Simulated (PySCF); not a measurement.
## Assignment exercise: C5H4Cl4Hf

Bonds: Hf1-C2 2.511 Å, Hf1-C4 2.507 Å, Hf1-C5 2.490 Å, Hf1-C6 2.491 Å, Hf1-C7 2.507 Å, Hf1-Cl12 2.353 Å, Hf1-Cl13 2.350 Å, Hf1-Cl14 2.352 Å, C2-Cl3 1.714 Å, C2-C4 1.416 Å, C2-C7 1.417 Å, C4-C5 1.416 Å, C5-C6 1.417 Å, C6-C7 1.416 Å. C4 carries H8; C5 carries H9; C6 carries H10; C7 carries H11.

[PySCF 2.14: geometry from PBE0-D3(BJ)/def2-SVP; σ from GIAO-B3LYP/pcSseg-1 (def2-TZVP on Hf); scalar relativity only through the core potential; equivalent nuclei averaged; isolated molecule; one computed conformer]

Chemical shifts δ = σref − σ; 13C (σ = 179.24 ppm) and 1H (σ = 31.38 ppm) against TMS, all at this level.

(1) Assign these signals to the numbered atoms. 13C{1H} NMR (computed): δ 130.3 (C), 120.9 (CH), 117.7 (CH).

(2) Assign these signals to the numbered atoms. 1H NMR (500 MHz, computed): δ 6.52 (d, 2H), 6.33 (m, 2H).

Results:

(1) 
130.3 → C2, carbon bonded to 2 C, Cl, Hf
120.9 → C4/C7, carbon bonded to 2 C, Hf, H
117.7 → C5/C6, carbon bonded to 2 C, Hf, H

(2) 
6.52 → H8/H11, hydrogen on a carbon bonded to 2 C, Hf
6.33 → H9/H10, hydrogen on a carbon bonded to 2 C, Hf

Hf is described by an effective core potential, so it has no shielding of its own here; spin–orbit effects on the atoms bonded to it, which can be large, are absent, and the values of these neighbours are rough. Carbons that carry Cl, above all several Cl atoms, come out too deshielded, partly because spin–orbit coupling is missing. Shifts are as computed, not scaled to solution data. Of 1211 compounds with measured shifts, 218 miss one by over three times the rms of a fit or turn the order of signals round; such compounds aren't used in these exercises. The averaged Cl atoms aren't alike in the static structure (σ from 507 to 552 ppm); the average presumes fast exchange among these sites. No couplings were computed; multiplicities are counted from neighbouring protons, with m where these are inequivalent, close in shift, in a saturated or five-membered ring or joined by F or P, and br s for small geminal =CH2 splittings.

Cost: the B3LYP/pcSseg-1 Hf:def2-TZVP NMR shielding run behind this (14 atoms in its input) took 56 s (wall time) on one thread of Arm Neoverse V1, with a peak memory of 1.5 GiB. The host was shared with other jobs, which can slow a run.
